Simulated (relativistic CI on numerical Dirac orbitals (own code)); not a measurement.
Calculated at this level of theory: Dirac-Coulomb-Breit CI, separate exchange-only KLI orbitals for each configuration, model QED (radiative potential, 1s self-energy scaled to tabulated hydrogen-like ionisation energies), unscaled Slater integrals (own radial code, finite nucleus).

CI space (outside the closed core [Ar] 3d10): 4s2.4p6.4d10.4f3, 4s2.4p6.4d9.4f4, 4s2.4p6.4d10.4f2.5s, 4s2.4p5.4d10.4f4, 4s2.4p6.4d10.4f2.5p, 4s2.4p6.4d10.4f.5s2, 4s2.4p6.4d10.4f.5s.5p, 4s2.4p6.4d10.4f2.5d, 4s.4p6.4d10.4f4, 4s2.4p4.4d10.4f5, 4s2.4p6.4d9.4f3.5s, 4s2.4p6.4d10.4f.5p2, 4s2.4p6.4d10.4f.5s.5d, 4s2.4p6.4d9.4f2.5s2, 4s2.4p6.4d10.4f2.5f, 4s2.4p6.4d10.4f.5p.5d, 4s2.4p6.4d9.4f3.5p, 4s2.4p6.4d10.4f2.5g, 4s2.4p6.4d10.4f2.6s, 4s2.4p6.4d10.4f.5d2, 4p6.4d10.4f5, 4s2.4p6.4d10.4f2.6p, 4s2.4p5.4d10.4f2.5s2, 4s2.4p5.4d10.4f3.5s, 4s2.4p6.4d10.4f2.6d, 4s2.4p6.4d10.4f2.6g, 4s2.4p6.4d10.4f2.7s, 4s.4p6.4d10.4f2.5s2, 4p6.4d10.4f4.5s. Levels of other configurations are missing.

At this charge energies of transitions that change n are usually good to better than 1 %, and those within a shell (Δn = 0) to a few per cent. Terms inside the open d or f shell come out 10 to 20 % too wide with unscaled integrals.

Outline of the computed level scheme of At XXXVII. Lowest level of each configuration: 4s2.4p6.4d10.4f3 4I°_9/2 at 0.000 eV; 4s2.4p6.4d9.4f4 6I_9/2 at 256.701 eV.

LS names give the leading component of a level, which can be under half, so a name can repeat, a term be missing and a line seem to break the LS rules.

Timing: the calculation behind this took 24 s of wall time on one thread (processor not recorded).
